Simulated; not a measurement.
Input:

Input:
```yaml
crystal:
  periodic: [false, false, false]
  atoms:
    - {symbol: Cd, position_ang: [0.00000000, 0.00000000, 0.00000000]}
    - {symbol: F, position_ang: [-0.00000000, -0.00000000, -1.93349430]}
    - {symbol: F, position_ang: [0.00000000, 0.00000000, 1.93349430]}
basis:
  gaussian:
    orbitals: def2-TZVPD
hamiltonian:
  xc: {name: wB97M-V}
total_charge: 1
magnetization: {spin_polarized: true, initial_magnetization: 1}
```

Problem. Which total energy does the run end on?

Solution. -366.98267 Eh (wB97M-V/def2-TZVPD). The basis has 120 functions.

This state (charge 1, doublet) is run at the relaxed geometry of the species with charge 0 and multiplicity 1.
